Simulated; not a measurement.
Ideal-gas functions of `O[Si]1(O)CO1` at 298.15 K and 1 bar, from a frequency run at PBE0-D4/def2-TZVP.

Molar mass 92.13 g/mol, point group Cs (symmetry number 1), electronic degeneracy 1, moments of inertia 81.044, 123.038, 167.733 u Å². Harmonic wavenumbers (cm⁻¹, unscaled): 128, 249, 298, 303, 332, 359, 648, 728, 766, 803, 853, 867, 1028, 1090, 1095, 1156, 1469, 3096, 3168, 3930, 3931.

Use S(trans) = R[1.5 ln M + 2.5 ln T − 1.1517]; rotational temperatures θ = 24.2544 K / I; S(rot) = R[ln(√π/σ · √(T³/θAθBθC)) + 1.5]; for each mode x = 1.438777 ν̃/T, S = R[x/(eˣ − 1) − ln(1 − e⁻ˣ)] and H = RT x/(eˣ − 1); 1 cm⁻¹ = 0.0119627 kJ/mol; R = 8.31446 J/(mol·K).

By hand: the entropy, in J/(mol·K).

Translation 165.3. Rotation: θ = 0.2993, 0.1971, 0.1446 K, giving 108.1. Vibration, mode by mode: 12.45, 7.27, 5.98, 5.86, 5.23, 4.71, 1.57, 1.15, 0.99, 0.86, 0.70, 0.67, 0.35, 0.27, 0.27, 0.21, 0.06, 0.00, 0.00, 0.00, 0.00, in all 48.6. Electronic 0.0. Sum 322.0 J/(mol·K).

By hand: H − E and G − E in kJ/mol, counted from the electronic energy.

Zero-point energy ½ × 26297 × 0.0119627 = 157.3; thermal vibration 8.9; translation, rotation and pV give 4 RT = 9.9. H − E = 176.1 kJ/mol, and G − E = 176.1 − 298.15 × 322.0/1000 = 80.1 kJ/mol.

Vibration gives 15 % of the entropy, 12.5 J/(mol·K) of it from the mode under 150 cm⁻¹: soft modes count most, and the harmonic formula is weakest for them. The sum counts one conformer and one mirror image; others add a mixing term.

Wall times of runs on this molecule (9 atoms): PBE0-D4/def2-TZVP relaxation, 37 s; PBE0-D4/def2-TZVP vibrational analysis, 3 min. They ran on 2 threads of Arm Neoverse V1. The hosts were shared with other jobs. The program was a development build.
